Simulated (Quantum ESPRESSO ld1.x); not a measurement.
Results of a calculation; reference values are marked as such.
Problem. The aim is neutral einsteinium in [Rn] 5f11 7s2. This ld1.x (Quantum ESPRESSO 7.5) run was made with `OMP_NUM_THREADS=1 ld1.x < ld1.in > ld1.out`. Can the result be used? Name any fault.

```
 &input
    zed=99.0,
    iswitch=1,
    rel=1,
    lsd=1,
    dft='PW',
    config='[Rn] 5f11 7s2 2d1',
    prefix='ld1',
    max_out_wfc=37,
    file_charge='ld1.rho',
 /
```

Output (excerpt):

```
     Program LD1 v.7.5 starts

 %%%%%%%%%%%%%%%%%%%%%%%%%%%%%%%%%%%%%%%%%%%%%%%%%%%%%%%%%%%%%%%%%%%%%%%%%%%%%%
     Error in routine el_config (18):
     main/angular quantum number mismatch
 %%%%%%%%%%%%%%%%%%%%%%%%%%%%%%%%%%%%%%%%%%%%%%%%%%%%%%%%%%%%%%%%%%%%%%%%%%%%%%

     stopping ...
```

Solution. No (refused). The line at issue: config='[Rn] 5f11 7s2 2d1'. The program stops in el_config with "main/angular quantum number mismatch": l must be smaller than n. The sound input gives -33814.679 hartree.
